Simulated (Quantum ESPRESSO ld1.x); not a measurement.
Question: The mean radii <r> (bohr) of the occupied orbitals of an atom or ion are listed with their occupations. Method: Dirac Kohn-Sham, BLYP, spin-unpolarised, spherical densities, point nucleus; computed with ld1.x of Quantum ESPRESSO 7.5.

orbital  occ.      <r>
1s1/2       2  0.01553
2s1/2       2  0.06462
2p1/2       2  0.05289
2p3/2       4  0.06206
3s1/2       2   0.1666
3p1/2       2   0.1572
3p3/2       4   0.1731
3d3/2       4   0.1500
3d5/2       6   0.1548
4s1/2       2   0.3406
4p1/2       2   0.3368
4p3/2       4   0.3613
4d3/2       2   0.3496
4d5/2       3   0.3564

Name the element and its charge. Open shells, if any, are shared by 2j + 1.

Answer: Z = 84, polonium, charge +43: Po43+ in [Kr] 4d5. The 1s radius gives Z: for a bare nucleus <r> = (2 gamma + 1)/(2Z) with gamma = sqrt(1 - (Z/c)^2), 0.01536 bohr for Z = 84, and screening makes it slightly larger (0.01553 here). The occupations add up to 41, and the charge is Z minus that.

The run behind this took 1 s of wall time on one thread (processor not recorded).
